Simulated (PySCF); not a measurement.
Someone meant to run PySCF with MP2/STO-3G on C₄H₅N, charge -1, doublet (typed; the unrestricted solution is spin-contaminated), at a GFN2-xTB geometry (a state made from the parent by changing its charge; the spin is typed, not shown lowest) (in this run its highest filled SCF level lies above zero, so its values depend strongly on the basis, on diffuse functions most of all).

Here is a job for PySCF.
```python
from pyscf import gto, scf, mp

mol = gto.Mole()
mol.atom = '''
C    -0.04995486   -1.07906447    0.56123814
C    -1.15502101   -0.30673478    0.23174145
Cc    -0.71018762    0.82084237   -0.47439752
N     0.73369944    0.83310904   -0.50790060
C     1.09703458   -0.44222352    0.06446047
H    -0.06038837   -2.05008844    1.04625134
H    -2.19607247   -0.55746084    0.40945613
H    -1.23666393    1.76188197   -0.60695401
H     1.14387859    1.64255790    0.01376257
H     2.12212363   -0.58557148    0.39453298
'''
mol.basis = 'sto-3g'
mol.charge = -1
mol.spin = 1
mol.verbose = 4
mol.build()

mf = scf.UHF(mol)
mf.kernel()

pt = mp.MP2(mf)
pt.kernel()
print('E(MP2) = %.10f' % pt.e_tot)
mf.analyze()
```

It wrote (shortened):

```
Traceback (most recent call last):
  File "input.py", line 20, in <module>
  File "site-packages/pyscf/gto/mole.py", line 2558, in build
  File "site-packages/pyscf/gto/mole.py", line 394, in format_atom
  File "site-packages/pyscf/gto/mole.py", line 394, in <listcomp>
  File "site-packages/pyscf/gto/mole.py", line 373, in str2atm
  File "site-packages/pyscf/data/elements.py", line 1218, in _atom_symbol
RuntimeError: Unsupported atom symbol CC
```

Task: Why isn't this the intended calculation, and what should change?

Result: The element symbol of atom 3 was typed as Cc. The program stops before any SCF cycle: `RuntimeError: Unsupported atom symbol CC`. Mend: type C.
```diff
-Cc    -0.71018762    0.82084237   -0.47439752
+    C    -0.71018762    0.82084237   -0.47439752
```
The mended run converges to -206.22652 Eh.
